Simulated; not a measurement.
Values are calculated unless marked as measured or tabulated.
Species: Si. Configuration: [Ne] 3s2 3p2. Level of theory: scalar-relativistic Kohn-Sham, LDA (Slater exchange, Perdew-Wang correlation), spin-polarised, spherical densities, finite nucleus; open shells are filled with parallel spins first; Fermi nuclear charge, rms radius 3.1224 fm (a radial shooting solver on a logarithmic mesh with Libxc functionals).

Normalised radial functions P(r) = r R(r), r in bohr:

```
   r/bohr * 2s down, o 3p down (the largest magnitude, 1.37, reaches the edge; | marks zero, & curves that meet)
    0.017                             o      *
  0.01963                             o       *
  0.02267                             o        *
  0.02618                             o         *
     0.03                             o         *
  0.03464                             o          *
  0.04001                             o           *
   0.0462                             |o          *
  0.05294                             |o          *
  0.06113                             |o          *
   0.0706                             |o          *
  0.08154                             |o         *
  0.09417                             | o       *
   0.1079                             | o     *
   0.1246                             |  o *
   0.1439                             | *o
   0.1662                           * |   o
   0.1904                      *      |   o
   0.2199                  *          |   o
   0.2539             *               |    o
   0.2933         *                   |    o
    0.336     *                       |    o
    0.388   *                         |    o
   0.4481  *                          |   o
   0.5175   *                         |  o
   0.5929    *                        | o
   0.6848        *                    |o
   0.7908           *                o|
   0.9133               *          o  |
    1.046                   *    o    |
    1.208                      o*     |
    1.396                    o    *   |
    1.612                  o        * |
    1.861                 o          *|
    2.133                 o           *
    2.463                 o           *
    2.844                  o          *
    3.285                   o         *
    3.763                     o       *
    4.346                      o      *
    5.019                        o    *
    5.797                         o   *
    6.641                           o *
     7.67                           o *
    8.858                            o*
    10.23                             &
    11.72                             &
    13.54                             &
    15.63                             &
    18.05                             &
    20.68                             &
    23.89                             &
    27.59                             &
```

2s down: eigenvalue -138.40 eV, 1 radial node at r = 0.153 bohr, <r> = 0.570 bohr, 90 % of the charge inside 0.900 bohr. 3p down (empty): eigenvalue -3.292 eV, 1 radial node at r = 0.716 bohr, <r> = 2.90 bohr, 90 % of the charge inside 4.69 bohr.

The run behind this took 0.09 s (wall time) on one thread (processor not recorded).
